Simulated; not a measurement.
A set of 12 reactions (ligand exchange), with CCSD(T)/CBS values in kJ/mol:

| reaction | ΔE |
| --- | --- |
| `C#C[CH](Cl)[SnH3]` + CH₃SH → `C[S][SnH3]` + `C#CCCl` | -72.2 |
| `[NH2][Al]([F])[Br]` + HBr → `[F][Al]([Br])[Br]` + NH₃ | -61.8 |
| `[BH2][GeH]1[CH2][O]1` + HCl → `[Cl][GeH]1[CH2][O]1` + BH₃ | -48.0 |
| `O[SiH](S)Cl` + `N[SiH](O)F` → `O[Si@H](F)N[Si@H](O)Cl` + H₂S | -21.1 |
| `[CH3][Mg][NH2]` + HCl → `[CH3][Mg][Cl]` + NH₃ | -149.9 |
| `[AlH2]/[CH]=C1/C[SiH2]1` + CH₃NH₂ → `C[NH][AlH2]` + `C=C1C[SiH2]1` | -85.0 |
| `F[SiH](Cl)[NH][GeH2][Cl]` + `O[SiH](S)Cl` → `O[SiH](Cl)[S][GeH2][Cl]` + `N[SiH](F)Cl` | -34.2 |
| `C[CH2][Sn][F]` + HBr → `C[CH2][Sn][Br]` + H–F | -55.2 |
| `CB(C)F` + `O[SiH3]` → `CB(C)O[SiH3]` + H–F | 11.1 |
| `C#C[SiH2]F` + `NCF` → `FCN[SiH2]F` + `C#C` | -23.7 |
| `F[SiH2]O[SiH2]Cl` + `O[SiH](O)F` → `O[SiH](F)O[SiH2]Cl` + `O[SiH2]F` | -3.1 |
| `C[BH][AlH][AlH2]` + `C[SeH]` → `C[Se][AlH2]` + `C[BH][AlH2]` | -117.5 |

Gas-phase electronic energies from the program, PBE0-D4/def2-TZVP geometries. CBS: MP2 limit from def2 TZ/QZ plus the TZ coupled-cluster correction, frozen cores. This one scheme is used for every species. Functionals use def2-TZVPP. B3LYP here is the variant with VWN-RPA as its local correlation; programs differ in this. def2 core potentials past Kr. For Br, Ge, Mg, Se, Sn outer-core shells are correlated without core-valence functions, which leaves a few kJ/mol of doubt a bond. Scalar relativity is left out up to krypton. Each species was taken in one conformer, which may not be the lowest.

Give the mean, mean absolute and largest difference (level minus CCSD(T)/CBS, kJ/mol) for: PBE-D4, B3LYP-D4, ωB97X-V, ωB97M-V, B2PLYP, PBE, r2SCAN, PBE0, B3LYP, HF/def2-TZVPP, CCSD/def2-TZVPP, HF/def2-QZVPP, HF/CBS(def2), CCSD/CBS(def2). (Best estimate.)

The calculation gave: 
```json
{"level": "PBE-D4", "mean": "4.9", "mean absolute": "6.5", "largest": "15.6"}
{"level": "B3LYP-D4", "mean": "0.7", "mean absolute": "3.0", "largest": "7.8"}
{"level": "ωB97X-V", "mean": "1.0", "mean absolute": "4.2", "largest": "14.3"}
{"level": "ωB97M-V", "mean": "-0.3", "mean absolute": "3.8", "largest": "-10.0"}
{"level": "B2PLYP", "mean": "1.8", "mean absolute": "3.8", "largest": "11.1"}
{"level": "PBE", "mean": "6.7", "mean absolute": "8.0", "largest": "17.8"}
{"level": "r2SCAN", "mean": "2.4", "mean absolute": "4.8", "largest": "11.9"}
{"level": "PBE0", "mean": "2.8", "mean absolute": "5.4", "largest": "12.6"}
{"level": "B3LYP", "mean": "3.7", "mean absolute": "5.9", "largest": "16.8"}
{"level": "HF/def2-TZVPP", "mean": "-4.1", "mean absolute": "9.5", "largest": "-38.8"}
{"level": "CCSD/def2-TZVPP", "mean": "1.3", "mean absolute": "3.7", "largest": "-6.9"}
{"level": "HF/def2-QZVPP", "mean": "-4.1", "mean absolute": "9.9", "largest": "-40.0"}
{"level": "HF/CBS(def2)", "mean": "-4.1", "mean absolute": "10.0", "largest": "-40.2"}
{"level": "CCSD/CBS(def2)", "mean": "-0.5", "mean absolute": "1.4", "largest": "-4.8"}
```

The largest T1 diagnostic in the set is 0.018, for `[BH2][GeH]1[CH2][O]1` (customary mark 0.02).

CCSD(T)/CBS is a level of theory with its own doubt, and the functionals carry their triple-zeta basis error, so these figures describe this set and don't rank the functionals.

Wall-clock times of runs on species here (2 to 14 atoms): PBE-D4/def2-TZVPP single point (43 runs), 0.2 to 8 s each on 2 to 4 threads, plus one NVIDIA H100 GPU for 3 of the runs; B3LYP-D4/def2-TZVPP single point (43 runs), 0.25 to 10 s each on 2 to 4 threads, plus one NVIDIA H100 GPU for 3 of the runs; wB97X-V/def2-TZVPP single point (43 runs), 0.4 to 16 s each on 2 to 4 threads, plus one NVIDIA H100 GPU for 3 of the runs; CCSD(T)/def2-QZVPP single point (13 runs), 0.75 s to 1.7 min each on 2 to 4 threads, plus one NVIDIA H100 GPU for 4 of the runs; CCSD(T)/def2-TZVPP single point (43 runs), 0.25 s to 7.3 min each on 2 to 4 threads, plus one NVIDIA H100 GPU for 6 of the runs; PBE0-D4/def2-TZVP vibrational analysis (37 runs), 1.2 s to 5.7 min each on 2 to 4 threads. They ran on various AMD EPYC, Arm Neoverse and Intel Xeon processors (where recorded). Some hosts and some GPUs were shared, so the times are rough. The program was a development build.
